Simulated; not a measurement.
A made-up structure of C$_{2}$H$_{3}$NSi, closed shell:

C1  (-0.213, 0.793, -0.150)
C2  (0.103, -0.635, 0.055)
Si3  (0.079, -2.431, -0.097)
N4  (0.959, -1.186, 0.844)
H5  (0.400, 1.434, 0.489)
H6  (-0.056, 1.057, -1.199)
H7  (-0.254, -3.801, -0.272)
(Å)

It is relaxed with PBE-D4/def2-SVP and then PBE0-D4/def2-TZVP. Atoms count as bonded within 1.22 times the sum of their covalent radii (H–H: 0.88 Å). The end point is not checked to be a true minimum.

Does its bonding change? (A judgement: the text doesn't fix the answer.)

Computed: Yes. Formed: none; broken: C2–Si3.

Where it ends: The first stage lowers the energy by 3.71 eV in 24 steps. It ends as C₂H₃NSi ([CH2][C][N][SiH]):
```
7
angstrom
C 0.2257 0.9417 -0.2577
C 0.1497 -0.3360 0.0240
Si -0.0415 -3.0898 0.8826
N 0.0813 -1.5081 0.2713
H 0.1645 1.6787 0.5320
H 0.3501 1.2676 -1.2817
H 0.0888 -3.7223 -0.5007
```

Labels in which every atom is bracketed show which atoms are joined, not bond orders.

For scale, one of the runs: PBE0-D4/def2-TZVP relaxation, 148 basis functions, launched by `dft run in.yaml --threads 2 --pin off --events-out ev --progress --plain --max-ram 4352MiB`. Hardware: 2 CPU threads of an Arm Neoverse V1, shared host. Wall time about 31 s.
